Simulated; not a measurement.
The same molecule with X = B, Al, Ga, In. PBE0-D4/def2-TZVP geometries, multiplicity 1. Each molecule was computed in one conformer, which needn't be the lowest.

Elements past krypton have def2 core potentials. Scalar relativity is left out up to krypton.

```csv
X,molecule,mean X–F bond length / Å,mean X–O bond length / Å,mean X–S bond length / Å,HOMO energy (PBE0/def2-TZVPP) / eV,LUMO energy (B3LYP/def2-TZVPP) / eV,HOMO–LUMO gap (PBE/def2-TZVPP) / eV
B,`COB(F)S`,1.334,1.343,1.813,-7.68,0.27,6.09
Ga,`C[O][Ga]([F])[SH]`,1.750,1.764,2.169,-8.02,-1.46,4.54
In,`C[O][In]([F])[SH]`,1.948,1.961,2.345,-7.87,-2.47,3.36
```

Q: Give the row for X = Al, `C[O][Al]([F])[SH]`. (An estimate is asked.)

A: Computed: 
```json
{"X": "Al", "molecule": "`C[O][Al]([F])[SH]`", "mean X–F bond length / Å": "1.647", "mean X–O bond length / Å": "1.665", "mean X–S bond length / Å": "2.160", "HOMO energy (PBE0/def2-TZVPP) / eV": "-7.87", "LUMO energy (B3LYP/def2-TZVPP) / eV": "-0.93", "HOMO–LUMO gap (PBE/def2-TZVPP) / eV": "5.10"}
```

From B to In the mean X–F bond length rises at each step, by 0.614 Å in all; the mean X–O bond length rises at each step, by 0.618 Å in all; the mean X–S bond length rises at each step, by 0.532 Å in all; the HOMO energy (PBE0/def2-TZVPP) isn't monotonic: highest at B, lowest at Ga; the LUMO energy (B3LYP/def2-TZVPP) falls at each step, by 2.74 eV in all; the HOMO–LUMO gap (PBE/def2-TZVPP) falls at each step, by 2.73 eV in all. Bonds lengthen as the atom grows down the group.

B3LYP here is the variant with VWN-RPA as its local correlation; programs differ in this.

Positive LUMOs are unbound, so they and the gaps depend on the basis.

Wall times of runs on species here (9 atoms): PBE0-D4/def2-TZVPP single point (4 runs), 2.5 to 4.6 s each on 2 to 4 threads; PBE0-D4/def2-TZVP relaxation (4 runs), 14 s to 1.8 min each on 2 to 4 threads, plus one NVIDIA H100 GPU for 3 of the runs; PBE0-D4/def2-TZVP vibrational analysis (2 runs), 81 s to 2 min each on 2 to 4 threads, plus one NVIDIA H100 GPU for one of the runs. They ran on AMD EPYC 7R13 or Intel Xeon at 2.8 GHz. The hosts and some GPUs were shared, and the program was a development build.
